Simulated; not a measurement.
Valence configurations of Pu (all share [Rn]). Calculated with a radial shooting solver on a logarithmic mesh with Libxc functionals: scalar-relativistic Kohn-Sham, r2SCAN, spin-polarised, spherical densities, finite nucleus; open shells are filled with parallel spins first (spin-orbit coupling, left out, can overturn this in heavy ions); meta-GGA in the generalised Kohn-Sham scheme; Fermi nuclear charge, rms radius 5.8948 fm. Energies are relative to 5f6 7s2; eigenvalues in eV for spin up.

| valence | E (eV) | moment (Bohr magnetons) | e(5f) | e(6d) | e(7p) | e(7s) |
|---|---|---|---|---|---|---|
| 5f6 7s2 | 0.000 | 6 | -3.166 | - | - | -4.076 |
| 5f6 6d0.5 7s1.5 | 0.867 | 7 | -2.770 | -1.510 | - | -4.154 |
| 5f5 6d1 7s2 | 2.723 | 6 | -6.429 | -2.667 | - | -4.759 |
| 5f6 7p2 | 5.101 | 8 | -5.779 | - | -2.522 | - |
| 5f6 7s1 7p1 | 1.847 | 8 | -4.408 | - | -1.963 | -5.263 |
| 5f6 6d1 7s1 | 1.307 | 8 | -2.293 | -1.378 | - | -4.130 |
| 5f6 6d1 7s0.5 7p0.5 | 2.833 | 8 | -3.048 | -1.892 | -1.424 | -4.433 |
| 5f5 7s2 7p1 | 4.461 | 6 | -9.017 | - | -2.275 | -6.030 |
| 5f6 7s0.5 7p1.5 | 3.481 | 8 | -5.112 | - | -2.271 | -5.519 |

NIST lists [Rn] 5f6 7s2 as the ground configuration; this level of theory agrees among the configurations tried. The energies are those of spherical high-spin densities, not of single terms. No valid solution was reached for [Rn] 5f7 7s1.

Cost: 10 timed runs behind this (1 unconverged or failed) lasted 0.39 to 5 s of wall time each (median 0.42 s), on one thread (processor not recorded).
